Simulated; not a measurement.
Redistribution: C2H3ClO + CHBr2I → C2H3IO + CHBr2Cl

Species: C2H3ClO (acetyl chloride) `CC(=O)Cl`, singlet; CHBr2I (dibromoiodomethane) `BrC(Br)I`, singlet; C2H3IO (acetyl iodide) `CC(=O)I`, singlet; CHBr2Cl (chlorodibromomethane) `ClC(Br)Br`, singlet. The partners trade Cl for I; both sit on C, so the bond types are kept.

Shapes, held fixed at every level: PBE0-D4/def2-TZVP. Programs: an electronic-structure code. The zero-point and thermal change to 298 K, harmonic and unscaled (PBE0-D4/def2-TZVP), is 0.0 kJ/mol.

Problem. Estimate ΔH(298 K) of this reaction.

Solution. The highest level, CCSD(T)/def2-TZVPP, gives ΔH(298 K) = +11.2 kJ/mol; the levels span +4.3 to +12.4. The column of differences is taken from that level and isn't an error. No measured value is set beside it here. For atoms past krypton def2 sets carry core potentials with scalar relativity. Relativity is left out for Br unless named. Correlated rows may include outer-core shells of Br, I, which these sets cover unevenly. Core time is wall time times threads, on shared x86 and Arm servers, and rough.

| level | kind | ΔH(298 K) (kJ/mol) | less CCSD(T)/def2-TZVPP | core time (sum over the molecules) |
| --- | --- | --- | --- | --- |
| SPW92/def2-TZVPP | LDA | +4.3 | -6.9 | 13 s |
| B3LYP-D4/def2-TZVPP | global hybrid | +6.3 | -4.9 | 47 s |
| r2SCAN0-D4/def2-TZVPP | global hybrid | +7.4 | -3.8 | 59 s |
| MP2/def2-TZVPP | perturbation theory | +12.3 | +1.1 | – |
| CCSD(T)/def2-SVP | coupled cluster or CI | +10.9 | -0.3 | 41 s |
| CCSD/def2-SVP | coupled cluster or CI | +12.4 | +1.2 | – |
| CCSD(T)/def2-TZVPP | coupled cluster or CI | +11.2 | 0.0 | 10 min |

Run times: 24 timed runs behind this (inputs of 5 to 7 atoms) took 0.65 to 68 s of wall time each (median 3.7 s), on 4 threads of Arm Neoverse V1 or Arm Neoverse V2. Of these: CCSD(T)/def2-SVP single point (4 runs), 1.1 to 3.6 s each; B3LYP-D4/def2-TZVPP single point (4 runs), 1.7 to 3.9 s each; CCSD(T)/def2-TZVPP single point (4 runs), 23 to 68 s each; PBE0-D4/def2-TZVP vibrational analysis (4 runs), 40 to 61 s each. Each time covers all that its run computed. The hosts were shared, so the times are rough. The program was a development build.
